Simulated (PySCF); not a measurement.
**Löwdin shares of the frontier orbitals**

3-fluoropyridine, C5H4FN.
Structure used (PBE0-D3(BJ)/def2-SVP), in Å, numbered top down from 1:
```xyz
11
C5H4FN angstrom
F      2.3865    0.1711    0.0514
C      1.0705   -0.0102    0.0134
C      0.2111    1.0792    0.0280
C     -1.1559    0.8179   -0.0098
C     -1.5839   -0.5091   -0.0601
N     -0.7480   -1.5442   -0.0756
C      0.5569   -1.3043   -0.0398
H      0.6138    2.0934    0.0682
H     -1.8808    1.6347    0.0002
H     -2.6536   -0.7433   -0.0892
H      1.2447   -2.1573   -0.0528
```

Level of theory: TDDFT wB97X-D/def2-SVPD, vertical, gas phase, core orbitals frozen in the response (PySCF).

Kohn–Sham orbitals with the atoms that hold most of them (Löwdin shares over 4%, at most four atoms; ? is withheld):

| orbital | ε (eV) | atoms |
| --- | --- | --- |
| LUMO+2 | 2.47 | C4 21%, C3 17%, C5 15%, H9 14% |
| LUMO+1 | 1.16 | C5 22%, C2 20%, C4 17%, C7 12% |
| LUMO | 0.58 | ? |
| HOMO | -9.45 | C5 21%, C2 20%, C7 18%, C4 14% |
| HOMO-1 | -9.66 | ? |
| HOMO-2 | -10.47 | C3 29%, N6 22%, C4 20%, C7 9% |
| HOMO-3 | -12.91 | F1 14%, C5 14%, C3 14%, C4 13% |

(1) Which atoms hold the HOMO-1, and with what shares?

(2) Which atoms hold the LUMO, and with what shares?

(3) The HOMO–LUMO gap is 10.03 eV. Where does the response calculation put the lowest singlet, and from which orbitals?

(4) Give energy, strength and leading configuration of S1, S2, S3 and S6, and follow the Löwdin shares of the leading atoms from the occupied to the empty orbital.

Answers

(1) N6 (bonded to 2 C) 59%; C7 (bonded to C, N and H) 11%; C5 (bonded to C, N and H) 10%; C4 (bonded to 2 C and H) 5%. By element: nitrogen 59%, carbon 27% or more.

(2) C3 (bonded to 2 C and H) 23%; N6 (bonded to 2 C) 22%; C7 (bonded to C, N and H) 16%; C4 (bonded to 2 C and H) 14%. By element: carbon 53% or more, nitrogen 22%.

(3) S1 is at 5.01 eV (f = 0.0042), 5.02 eV below the gap, made of HOMO-1→LUMO (98%). Its leading pair isn't HOMO and LUMO; the energies of that pair differ by 10.24 eV. 

(4) 
- S1 (5.01 eV, f 0.0042), HOMO-1→LUMO (98%): N6 59% → 22%, C7 11% → 16%, C3 at most 6% → 23%
- S2 (5.46 eV, f 0.061), HOMO→LUMO (82%): C5 21% → at most 15%, C2 20% → at most 15%, C3 at most 15% → 23%, N6 at most 15% → 22%
- S3 (5.60 eV, f 0.0000), HOMO-1→LUMO+1 (99%): N6 59% → at most 13%, C7 11% → 12%, C5 10% → 22%, C2 at most 6% → 20%
- S6 (7.58 eV, f 0.468), HOMO-2→LUMO+1 (78%): C3 29% → at most 13%, N6 22% → at most 13%, C5 at most 9% → 22%, C2 at most 9% → 20%

Löwdin shares depend on the basis, the more so with diffuse functions.

The TDDFT wB97X-D/def2-SVPD run behind this (11 atoms in its input) needed 2.6 min of wall time on one thread (processor not recorded).
